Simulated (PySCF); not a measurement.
SMILES [GeH3][CH2]c1ccco1, C₅H₈GeO

Geometry:
```
atom   x (Å)   y (Å)   z (Å)
 Ge1  -2.337   0.392  -0.100
  C2  -0.994  -1.057  -0.136
  C3   0.344  -0.431  -0.016
  C4   1.621  -0.905   0.015
  C5   2.461   0.229   0.151
  C6   1.636   1.307   0.192
  O7   0.354   0.915   0.091
  H8  -2.286   1.155   1.179
  H9  -2.156   1.333  -1.242
 H10  -3.709  -0.200  -0.217
 H11  -1.066  -1.630  -1.064
 H12  -1.160  -1.762   0.682
 H13   1.930  -1.929  -0.051
 H14   3.530   0.231   0.209
 H15   1.826   2.358   0.286
```

Computed with GIAO PBE0/def2-SVP magnetisability, rotational g tensor and spin-rotation constants, non-relativistic, gas phase (PySCF). Geometry: GFN2-xTB.

The calculation is non-relativistic, which matters for the atoms heavier than Zn.

Question: Give the nuclear spin-rotation constants along the inertial axes (H = +C I·J) beside the isotropic shieldings.

Answer: Rotational constants 5.7749, 0.9501, 0.8280 GHz. A star marks the isotopologue with that one atom substituted, in its own axes.
| atom | isotope | Caa (kHz) | Cbb (kHz) | Ccc (kHz) | mean (kHz) | σ (ppm) |
| --- | --- | --- | --- | --- | --- | --- |
| H8 | 1H | -0.520 | -0.051 | -0.007 | -0.193 | 27.9 |
| H9 | 1H | -0.521 | -0.052 | -0.007 | -0.193 | 27.9 |
| H10 | 1H | 0.067 | -0.070 | -0.079 | -0.027 | 28.2 |
| H11 | 1H | -0.617 | -0.052 | -0.020 | -0.230 | 29.4 |
| H12 | 1H | -0.618 | -0.053 | -0.019 | -0.230 | 29.4 |
| H13 | 1H | -0.509 | 0.081 | -0.094 | -0.174 | 25.6 |
| H14 | 1H | 0.627 | -0.102 | -0.094 | 0.144 | 25.3 |
| H15 | 1H | -0.585 | 0.097 | -0.088 | -0.192 | 24.8 |
| Ge1 | 73Ge* | -1.311 | -0.214 | -0.191 | -0.572 | 1689.4 |
| C2 | 13C* | 0.565 | 0.122 | 0.094 | 0.260 | 186.3 |
| C3 | 13C* | 2.015 | 0.407 | 0.165 | 0.863 | 46.8 |
| C4 | 13C* | 1.607 | 0.367 | 0.093 | 0.689 | 90.3 |
| C5 | 13C* | 2.307 | 0.280 | 0.094 | 0.893 | 83.7 |
| C6 | 13C* | 1.992 | 0.358 | 0.151 | 0.834 | 61.1 |
| O7 | 17O* | -2.079 | -0.354 | -0.101 | -0.845 | 47.7 |

For the geometry as given, no vibrational averaging.

Timing: the PySCF run behind this (15 atoms in its input) took 28 s of wall time on one thread of Arm Neoverse V1, with a peak memory of 0.92 GiB. The host was shared with other jobs, which can slow a run.
